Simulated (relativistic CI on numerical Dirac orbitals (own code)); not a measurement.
**Og69+: computed level list**

Calculated at this level of theory: Dirac-Coulomb-Breit CI, orbitals from a KLI potential per configuration, model QED, unscaled Slater integrals (own radial code, finite nucleus).

CI space (outside the closed core [Ar] 3d10): 4s²4p⁶4d¹⁰4f³, 4s²4p⁶4d⁹4f⁴, 4s²4p⁶4d¹⁰4f²5s, 4s²4p⁵4d¹⁰4f⁴, 4s²4p⁶4d¹⁰4f5s², 4s²4p⁶4d¹⁰4f²5p, 4s²4p⁴4d¹⁰4f⁵, 4s²4p⁶4d⁹4f³5s, 4s4p⁶4d¹⁰4f⁴, 4s²4p⁶4d¹⁰4f5s5p, 4s²4p⁶4d⁹4f²5s², 4s²4p⁶4d¹⁰4f²5d, 4s²4p⁶4d⁹4f³5p, 4s²4p⁶4d¹⁰4f5s5d, 4s²4p⁶4d¹⁰4f5p², 4s²4p⁶4d¹⁰4f²5f, 4s²4p⁶4d¹⁰4f²5g, 4s²4p⁶4d¹⁰4f5p5d, 4s²4p⁵4d¹⁰4f³5s, 4p⁶4d¹⁰4f⁵, 4s²4p⁵4d¹⁰4f²5s², 4s²4p⁶4d¹⁰4f²6s, 4s²4p⁶4d¹⁰4f5d², 4s²4p⁶4d¹⁰4f²6p, 4s²4p⁶4d¹⁰4f²6d, 4s²4p⁶4d¹⁰4f²6g, 4s4p⁶4d¹⁰4f²5s², 4s²4p⁶4d¹⁰4f²7s, 4p⁶4d¹⁰4f⁴5s. Levels of other configurations are missing.

The lowest level is 4s²4p⁶4d¹⁰4f³ ⁴I°9/2, with 53 % of that term; Hund's rules for 4s²4p⁶4d¹⁰4f³ give ⁴I° with J = 9/2, in agreement.

| No. | Configuration | Term | J | E (eV) | % | Next component (%) | Landé g | jj configuration (%) |
| --- | --- | --- | --- | --- | --- | --- | --- | --- |
| 1 | 4s²4p⁶4d¹⁰4f³ | ⁴I° | 9/2 | 0.000 | 53 | 37 ²H° | 0.823 | 4f5/2^3 (99) |
| 2 | 4s²4p⁶4d¹⁰4f³ | ²D° | 3/2 | 11.746 | 46 | 28 ⁴F° | 0.819 | 4f5/2^3 (99) |
| 3 | 4s²4p⁶4d¹⁰4f³ | ²F° | 5/2 | 19.425 | 42 | 36 ⁴G° | 0.819 | 4f5/2^3 (99) |
| 4 | 4s²4p⁶4d¹⁰4f³ | ⁴I° | 11/2 | 56.455 | 84 | 15 ²H° | 0.974 | 4f5/2^2 4f7/2 (100) |
| 5 | 4s²4p⁶4d¹⁰4f³ | ²G° | 9/2 | 62.065 | 35 | 34 ⁴I° | 0.980 | 4f5/2^2 4f7/2 (99) |
| 6 | 4s²4p⁶4d¹⁰4f³ | ²K° | 13/2 | 66.468 | 62 | 22 ⁴I° | 0.981 | 4f5/2^2 4f7/2 (99) |
| 7 | 4s²4p⁶4d¹⁰4f³ | ⁴F° | 5/2 | 66.970 | 62 | 24 ²D° | 1.000 | 4f5/2^2 4f7/2 (100) |
| 8 | 4s²4p⁶4d¹⁰4f³ | ²G° | 7/2 | 67.305 | 54 | 24 ⁴G° | 0.974 | 4f5/2^2 4f7/2 (100) |
| 9 | 4s²4p⁶4d¹⁰4f³ | ⁴F° | 3/2 | 67.480 | 33 | 33 ⁴S° | 1.216 | 4f5/2^2 4f7/2 (100) |
| 10 | 4s²4p⁶4d¹⁰4f³ | ²L° | 15/2 | 71.427 | 56 | 37 ²K° | 0.993 | 4f5/2^2 4f7/2 (99) |
| 11 | 4s²4p⁶4d¹⁰4f³ | ⁴G° | 7/2 | 73.186 | 54 | 23 ²F° | 1.062 | 4f5/2^2 4f7/2 (99) |
| 12 | 4s²4p⁶4d¹⁰4f³ | ⁴D° | 5/2 | 75.966 | 38 | 30 ²D° | 1.064 | 4f5/2^2 4f7/2 (99) |
| 13 | 4s²4p⁶4d¹⁰4f³ | ⁴D° | 1/2 | 76.067 | 67 | 33 ²P° | 0.201 | 4f5/2^2 4f7/2 (100) |
| 14 | 4s²4p⁶4d¹⁰4f³ | ⁴D° | 3/2 | 76.134 | 41 | 38 ²D° | 1.023 | 4f5/2^2 4f7/2 (99) |
| 15 | 4s²4p⁶4d¹⁰4f³ | ²I° | 11/2 | 76.169 | 46 | 43 ²H° | 1.021 | 4f5/2^2 4f7/2 (99) |
| 16 | 4s²4p⁶4d¹⁰4f³ | ²H° | 9/2 | 81.449 | 40 | 36 ²G° | 1.039 | 4f5/2^2 4f7/2 (97) |
| 17 | 4s²4p⁶4d¹⁰4f³ | ²F° | 7/2 | 100.014 | 49 | 28 ⁴D° | 1.154 | 4f5/2^2 4f7/2 (95) |
| 18 | 4s²4p⁶4d¹⁰4f³ | ⁴I° | 13/2 | 116.960 | 77 | 21 ²K° | 1.058 | 4f5/2 4f7/2^2 (99) |
| 19 | 4s²4p⁶4d¹⁰4f³ | ²H° | 9/2 | 123.335 | 41 | 36 ⁴F° | 1.061 | 4f5/2 4f7/2^2 (100) |
| 20 | 4s²4p⁶4d¹⁰4f³ | ⁴I° | 15/2 | 124.727 | 44 | 36 ²L° | 1.067 | 4f5/2 4f7/2^2 (97) |
| 21 | 4s²4p⁶4d¹⁰4f³ | ²H° | 11/2 | 124.911 | 61 | 22 ⁴G° | 1.096 | 4f5/2 4f7/2^2 (99) |
| 22 | 4s²4p⁶4d¹⁰4f³ | ⁴F° | 7/2 | 125.547 | 54 | 38 ²G° | 1.073 | 4f5/2 4f7/2^2 (100) |
| 23 | 4s²4p⁶4d¹⁰4f³ | ⁴S° | 3/2 | 127.316 | 43 | 28 ²D° | 1.297 | 4f5/2 4f7/2^2 (100) |
| 24 | 4s²4p⁶4d¹⁰4f³ | ⁴G° | 9/2 | 130.724 | 56 | 25 ²H° | 1.115 | 4f5/2 4f7/2^2 (99) |
| 25 | 4s²4p⁶4d¹⁰4f³ | ²D° | 5/2 | 130.785 | 65 | 24 ⁴F° | 1.158 | 4f5/2 4f7/2^2 (99) |
| 26 | 4s²4p⁶4d¹⁰4f³ | ²I° | 11/2 | 133.762 | 40 | 31 ²H° | 1.065 | 4f5/2 4f7/2^2 (99) |
| 27 | 4s²4p⁶4d¹⁰4f³ | ²P° | 1/2 | 133.768 | 67 | 33 ⁴D° | 0.434 | 4f5/2 4f7/2^2 (100) |
| 28 | 4s²4p⁶4d¹⁰4f³ | ²I° | 13/2 | 134.004 | 83 | 17 ²K° | 1.040 | 4f5/2 4f7/2^2 (100) |
| 29 | 4s²4p⁶4d¹⁰4f³ | ²L° | 17/2 | 135.114 | 100 |  | 1.046 | 4f5/2 4f7/2^2 (100) |
| 30 | 4s²4p⁶4d¹⁰4f³ | ²D° | 3/2 | 137.198 | 45 | 42 ⁴D° | 0.991 | 4f5/2 4f7/2^2 (99) |
| 31 | 4s²4p⁶4d¹⁰4f³ | ²F° | 5/2 | 139.012 | 46 | 29 ⁴D° | 0.955 | 4f5/2 4f7/2^2 (99) |
| 32 | 4s²4p⁶4d¹⁰4f³ | ⁴D° | 7/2 | 140.830 | 49 | 26 ²F° | 1.229 | 4f5/2 4f7/2^2 (96) |
| 33 | 4s²4p⁶4d¹⁰4f³ | ²G° | 9/2 | 145.574 | 67 | 28 ²H° | 1.043 | 4f5/2 4f7/2^2 (98) |
| 34 | 4s²4p⁶4d¹⁰4f³ | ²G° | 7/2 | 150.297 | 50 | 40 ²F° | 1.020 | 4f5/2 4f7/2^2 (98) |
| 35 | 4s²4p⁶4d¹⁰4f³ | ²F° | 5/2 | 164.643 | 75 | 19 ²D° | 0.921 | 4f5/2 4f7/2^2 (95) |
| 36 | 4s²4p⁶4d¹⁰4f³ | ⁴I° | 15/2 | 180.461 | 49 | 43 ²K° | 1.110 | 4f7/2^3 (98) |
| 37 | 4s²4p⁶4d¹⁰4f³ | ²G° | 9/2 | 186.289 | 49 | 29 ⁴F° | 1.122 | 4f7/2^3 (99) |
| 38 | 4s²4p⁶4d¹⁰4f³ | ²H° | 11/2 | 190.227 | 50 | 37 ⁴G° | 1.123 | 4f7/2^3 (99) |
| 39 | 4s²4p⁶4d¹⁰4f³ | ²D° | 3/2 | 191.326 | 42 | 39 ²P° | 1.112 | 4f7/2^3 (100) |
| 40 | 4s²4p⁶4d¹⁰4f³ | ²D° | 5/2 | 203.021 | 45 | 36 ²F° | 1.079 | 4f7/2^3 (95) |
| 41 | 4s²4p⁶4d¹⁰4f³ | ²F° | 7/2 | 209.265 | 59 | 19 ²G° | 1.115 | 4f7/2^3 (97) |
| 42 | 4s²4p⁶4d⁹4f⁴ | ⁴H | 9/2 | 436.078 | 21 | 16 ²H | 0.953 | 4d5/2^5 4f5/2^4 (98) |
| 43 | 4s²4p⁶4d⁹4f⁴ | ⁴H | 7/2 | 439.933 | 21 | 20 ⁴G | 0.864 | 4d5/2^5 4f5/2^4 (96) |
| 44 | 4s²4p⁶4d⁹4f⁴ | ⁴I | 11/2 | 442.252 | 19 | 19 ²I | 0.950 | 4d5/2^5 4f5/2^4 (98) |
| 45 | 4s²4p⁶4d⁹4f⁴ | ⁴G | 5/2 | 443.955 | 24 | 18 ⁴F | 0.795 | 4d5/2^5 4f5/2^4 (97) |
| 46 | 4s²4p⁶4d⁹4f⁴ | ⁴F | 3/2 | 445.688 | 30 | 22 ⁶G | 0.703 | 4d5/2^5 4f5/2^4 (97) |
| 47 | 4s²4p⁶4d⁹4f⁴ | ⁴P | 1/2 | 446.787 | 37 | 20 ⁴D | 1.665 | 4d5/2^5 4f5/2^4 (98) |
| 48 | 4s²4p⁶4d⁹4f⁴ | ²K | 13/2 | 448.301 | 23 | 18 ⁴L | 0.957 | 4d5/2^5 4f5/2^4 (98) |
| 49 | 4s²4p⁶4d⁹4f⁴ | ⁴F | 3/2 | 449.509 | 24 | 17 ⁶G | 0.865 | 4d5/2^5 4f5/2^4 (95) |
| 50 | 4s²4p⁶4d⁹4f⁴ | ⁴F | 5/2 | 450.387 | 17 | 17 ²D | 1.084 | 4d5/2^5 4f5/2^4 (98) |
| 51 | 4s²4p⁶4d⁹4f⁴ | ²G | 9/2 | 453.374 | 19 | 18 ²H | 1.021 | 4d5/2^5 4f5/2^4 (98) |
| 52 | 4s²4p⁶4d⁹4f⁴ | ²F | 7/2 | 458.451 | 17 | 17 ⁴G | 1.055 | 4d5/2^5 4f5/2^4 (98) |
| 53 | 4s²4p⁶4d⁹4f⁴ | ²D | 5/2 | 475.977 | 19 | 17 ⁴D | 1.194 | 4d5/2^5 4f5/2^4 (97) |
| 54 | 4s²4p⁶4d⁹4f⁴ | ⁶I | 11/2 | 488.825 | 25 | 24 ⁴H | 1.077 | 4d5/2^5 4f5/2^3 4f7/2 (98) |
| 55 | 4s²4p⁶4d⁹4f⁴ | ⁴F | 9/2 | 492.966 | 21 | 12 ⁴G | 1.119 | 4d5/2^5 4f5/2^3 4f7/2 (97) |
| 56 | 4s²4p⁶4d⁹4f⁴ | ⁶K | 13/2 | 493.157 | 24 | 22 ⁴I | 1.057 | 4d5/2^5 4f5/2^3 4f7/2 (97) |
| 57 | 4s²4p⁶4d⁹4f⁴ | ⁴I | 9/2 | 494.825 | 27 | 21 ⁶H | 0.956 | 4d5/2^5 4f5/2^3 4f7/2 (97) |
| 58 | 4s²4p⁶4d⁹4f⁴ | ⁶P | 3/2 | 496.061 | 27 | 21 ⁶D | 1.772 | 4d5/2^5 4f5/2^3 4f7/2 (97) |
| 59 | 4s²4p⁶4d⁹4f⁴ | ⁴F | 7/2 | 496.294 | 21 | 17 ⁶F | 1.184 | 4d5/2^5 4f5/2^3 4f7/2 (97) |
| 60 | 4s²4p⁶4d⁹4f⁴ | ⁶F | 5/2 | 496.677 | 22 | 16 ⁴D | 1.265 | 4d5/2^5 4f5/2^3 4f7/2 (98) |
| 61 | 4s²4p⁶4d⁹4f⁴ | ⁴K | 15/2 | 496.995 | 24 | 19 ⁴L | 1.047 | 4d5/2^5 4f5/2^3 4f7/2 (98) |
| 62 | 4s²4p⁶4d⁹4f⁴ | ⁴H | 7/2 | 498.025 | 25 | 17 ²G | 0.893 | 4d5/2^5 4f5/2^3 4f7/2 (98) |
| 63 | 4s²4p⁶4d⁹4f⁴ | ⁴G | 5/2 | 498.414 | 26 | 25 ⁶H | 0.791 | 4d5/2^5 4f5/2^3 4f7/2 (97) |
| 64 | 4s²4p⁶4d⁹4f⁴ | ⁴K | 11/2 | 499.015 | 35 | 13 ²I | 0.952 | 4d5/2^5 4f5/2^3 4f7/2 (99) |
| 65 | 4s²4p⁶4d⁹4f⁴ | ²K | 13/2 | 499.219 | 21 | 21 ²I | 1.009 | 4d5/2^5 4f5/2^3 4f7/2 (98) |
| 66 | 4s²4p⁶4d⁹4f⁴ | ⁴M | 19/2 | 499.848 | 23 | 22 ²M | 1.034 | 4d5/2^5 4f5/2^3 4f7/2 (99) |
| 67 | 4s²4p⁶4d⁹4f⁴ | ²N | 21/2 | 499.965 | 32 | 22 ²O | 1.028 | 4d5/2^5 4f5/2^3 4f7/2 (99) |
| 68 | 4s²4p⁶4d⁹4f⁴ | ⁴L | 17/2 | 500.013 | 25 | 20 ⁴M | 1.042 | 4d5/2^5 4f5/2^3 4f7/2 (98) |
| 69 | 4s²4p⁶4d⁹4f⁴ | ⁴H | 7/2 | 500.393 | 28 | 21 ²G | 0.936 | 4d5/2^5 4f5/2^3 4f7/2 (97) |
| 70 | 4s²4p⁶4d⁹4f⁴ | ⁴L | 15/2 | 502.022 | 25 | 19 ²K | 1.041 | 4d5/2^5 4f5/2^3 4f7/2 (98) |

Energies count from the lowest computed level; ° marks odd parity. Filled j subshells are mostly left out of the jj labels.

The mean weight of the leading LS term, summed over parents, in these 70 levels is 42 %, and that of the leading jj configuration (from the same eigenvectors) 98 %, so jj coupling describes them better and the LS labels are nominal.

At this charge energies of transitions that change n are usually good to better than 1 %, and those within a shell (Δn = 0) to a few per cent.

LS names give the leading component of a level, which can be under half, so a name can repeat, a term be missing and a line seem to break the LS rules.

Time and hardware: the run behind this needed 12 s of wall time on one thread (processor not recorded).
